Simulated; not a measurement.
A set of 12 reactions (group exchange), with CCSD(T)/CBS values in kJ/mol:

| reaction | ΔE |
| --- | --- |
| `CC([SeH])[TeH]` + `CC#N` → `N#CC[SeH]` + `CC[TeH]` | 25.4 |
| `[CH3][Sn][NH2]` + `CCOCF` → `[CH3][Sn][F]` + `CCOCN` | -59.7 |
| `C[SiH2]OC(C)=O` + `[CH3][AlH][OH]` → `C[SiH2][Al]([CH3])[OH]` + `CC(=O)O` | 89.3 |
| `[CH3][W]([NH2])(=[O])=[O]` + CH₄ → `[CH3][W]([CH3])(=[O])=[O]` + NH₃ | 104.6 |
| `[CH3][Zn][Se]C(C)C` + `FC(F)F` → `[CH3][Zn][Se]C(F)(F)F` + `CCC` | 17.8 |
| `[BH2][Al]([NH2])[NH2]` + CH₄ → `[BH2][Al]([CH3])[NH2]` + NH₃ | 92.7 |
| `C[CH2][Mg][CH3]` + `FC(F)(F)Br` → `[CH3][Mg][Br]` + `CCC(F)(F)F` | -324.3 |
| `[NH2][GeH]([OH])[CH2]F` + CH₄ → `[CH3][GeH]([NH2])[OH]` + `CF` | -16.2 |
| `C[Se][GeH3]` + `C#CO` → `OC#[C][GeH3]` + `C[SeH]` | 34.4 |
| `CO[CH2][ZnH]` + `CCC1=C[SiH2]1` → `[ZnH][C]1=C[SiH2]1` + `CCCOC` | -43.1 |
| `C=C[SiH2][AsH2]` + CH₃OH → `OC[SiH2][AsH2]` + `C=C` | 17.6 |
| `C[CH2][AlH2]` + `F[SiH2][GeH3]` → `F[SiH]([AlH2])[GeH3]` + `CC` | -15.8 |

Gas-phase electronic energies from the program, PBE0-D4/def2-TZVP geometries. CCSD(T)/CBS is the MP2 limit (def2-TZVPP, def2-QZVPP) plus CCSD(T) − MP2 in def2-TZVPP, frozen cores. This one scheme is used for every species. DFT in def2-TZVPP. B3LYP here is the variant with VWN-RPA as its local correlation; programs differ in this. Elements past krypton have def2 core potentials. For As, Br, Ge, Mg, Se, Sn, Te, W outer-core shells are correlated without core-valence functions, which leaves a few kJ/mol of doubt a bond. Scalar relativity is left out up to krypton. One conformer a species, not always the lowest.

Task: Give the mean, mean absolute and largest difference (level minus CCSD(T)/CBS, kJ/mol) for: PBE-D4, r2SCAN-D4, PBE0-D4, ωB97M-V, B2PLYP, r2SCAN, B3LYP, HF/def2-TZVPP, CCSD/def2-TZVPP, CCSD(T)/def2-TZVPP, HF/def2-QZVPP, HF/CBS(def2), MP2/CBS(def2), CCSD/CBS(def2). (An estimate is asked.)

Result: The calculation gave: 
```json
{"level": "PBE-D4", "mean": "-1.1", "mean absolute": "9.0", "largest": "27.1"}
{"level": "r2SCAN-D4", "mean": "-1.0", "mean absolute": "3.5", "largest": "-12.4"}
{"level": "PBE0-D4", "mean": "-2.4", "mean absolute": "5.2", "largest": "-19.4"}
{"level": "ωB97M-V", "mean": "0.0", "mean absolute": "3.6", "largest": "-12.4"}
{"level": "B2PLYP", "mean": "0.0", "mean absolute": "2.8", "largest": "-7.0"}
{"level": "r2SCAN", "mean": "-1.3", "mean absolute": "3.7", "largest": "-14.1"}
{"level": "B3LYP", "mean": "-1.1", "mean absolute": "4.9", "largest": "-15.7"}
{"level": "HF/def2-TZVPP", "mean": "-4.0", "mean absolute": "10.7", "largest": "-47.3"}
{"level": "CCSD/def2-TZVPP", "mean": "-1.2", "mean absolute": "2.6", "largest": "-6.7"}
{"level": "CCSD(T)/def2-TZVPP", "mean": "-0.3", "mean absolute": "2.1", "largest": "7.5"}
{"level": "HF/def2-QZVPP", "mean": "-4.0", "mean absolute": "11.3", "largest": "-47.1"}
{"level": "HF/CBS(def2)", "mean": "-4.0", "mean absolute": "11.4", "largest": "-47.0"}
{"level": "MP2/CBS(def2)", "mean": "2.6", "mean absolute": "3.6", "largest": "8.1"}
{"level": "CCSD/CBS(def2)", "mean": "-0.9", "mean absolute": "1.6", "largest": "-7.6"}
```

The largest T1 diagnostic in the set is 0.023, for `[CH3][W]([CH3])(=[O])=[O]` (customary mark 0.02).

CCSD(T)/CBS is a level of theory with its own doubt, and the functionals carry their triple-zeta basis error, so these figures describe this set and don't rank the functionals.

Wall times of runs on species here (4 to 16 atoms): PBE-D4/def2-TZVPP single point (45 runs), 0.3 to 8 s each on 2 to 4 threads, plus one NVIDIA H100 GPU for 2 of the runs; r2SCAN-D4/def2-TZVPP single point (45 runs), 0.6 to 14 s each on 2 to 4 threads, plus one NVIDIA H100 GPU for 2 of the runs; wB97M-V/def2-TZVPP single point (45 runs), 0.9 to 42 s each on 2 to 4 threads, plus one NVIDIA H100 GPU for 2 of the runs; PBE0-D4/def2-TZVP relaxation (45 runs), 0.85 s to 3.2 min each on 2 to 4 threads, plus one NVIDIA H100 GPU for 4 of the runs; CCSD(T)/def2-QZVPP single point (10 runs), 4.8 s to 4.8 min each on 2 to 4 threads, plus one NVIDIA H100 GPU for 2 of the runs; PBE0-D4/def2-TZVP vibrational analysis (39 runs), 1.7 s to 4.7 min each on 2 to 4 threads, plus one NVIDIA H100 GPU for 2 of the runs. They ran on various AMD EPYC, Arm Neoverse and Intel Xeon processors (where recorded). Some hosts and some GPUs were shared with other jobs. The program was a development build.
